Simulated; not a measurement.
The nobelium ion No2+, 100 electrons, occupied as [Rn] 5f14.

All-electron calculation, scalar-relativistic Kohn-Sham, r2SCAN, spin-unpolarised, spherical densities, finite nucleus; meta-GGA in the generalised Kohn-Sham scheme; Fermi nuclear charge, rms radius 5.9 fm (estimated from 0.836 A^(1/3) + 0.57 fm). Program: a radial shooting solver on a logarithmic mesh with Libxc functionals.

Energy parts (eV):
total: -994450.69
kinetic: 1229022.72
electron-nucleus: -2571384.52
Hartree: 363458.37
exchange-correlation: -15547.26

Orbitals (lengths in bohr, moments of r in powers of bohr; r(90%) holds 90 % of the orbital's charge):
| orbital | occ. | eigenvalue (eV) | <r^2> | <r> | r(90%) | <r^4> |
|---|---|---|---|---|---|---|
| 1s | 2 | -150110.3 | 0.0001927 | 0.01161 | 0.0218 | 1.106e-07 |
| 2s | 2 | -29297.85 | 0.002837 | 0.04868 | 0.0765 | 0.00001432 |
| 2p | 6 | -23321.72 | 0.002707 | 0.04691 | 0.0770 | 0.00001474 |
| 3s | 2 | -7657.445 | 0.01822 | 0.1260 | 0.186 | 0.0005031 |
| 3p | 6 | -6032.038 | 0.02051 | 0.1328 | 0.199 | 0.0006589 |
| 3d | 10 | -4839.252 | 0.01728 | 0.1216 | 0.188 | 0.0005190 |
| 4s | 2 | -2079.779 | 0.08232 | 0.2701 | 0.386 | 0.009654 |
| 4p | 6 | -1549.996 | 0.09915 | 0.2955 | 0.426 | 0.01424 |
| 4d | 10 | -1093.072 | 0.1072 | 0.3054 | 0.450 | 0.01749 |
| 4f | 14 | -637.6852 | 0.1006 | 0.2946 | 0.451 | 0.01742 |
| 5s | 2 | -492.2810 | 0.3351 | 0.5476 | 0.771 | 0.1564 |
| 5p | 6 | -322.6066 | 0.4346 | 0.6224 | 0.883 | 0.2683 |
| 5d | 10 | -164.4780 | 0.5836 | 0.7168 | 1.04 | 0.5127 |
| 5f | 14 | -20.9583 | 1.343 | 1.043 | 1.68 | 4.043 |
| 6s | 2 | -80.1923 | 1.641 | 1.211 | 1.73 | 3.904 |
| 6p | 6 | -41.5365 | 2.693 | 1.546 | 2.24 | 11.00 |
| 6d | 0 | -12.2922 | 7.880 | 2.597 | 4.01 | 109.3 |
| 7s | 0 | -15.1446 | 11.21 | 3.165 | 4.55 | 184.8 |

The highest occupied level is 5f at -20.958 eV. The density falls to 0.001 e/bohr^3 at r = 3.40 bohr. Summed over all electrons, <r^2> = 50.95 bohr^2, which gives a Langevin (diamagnetic) susceptibility term of -40.4 x 10^-6 cm^3/mol.

The calculation behind this took 0.17 s of wall time on one thread (processor not recorded).
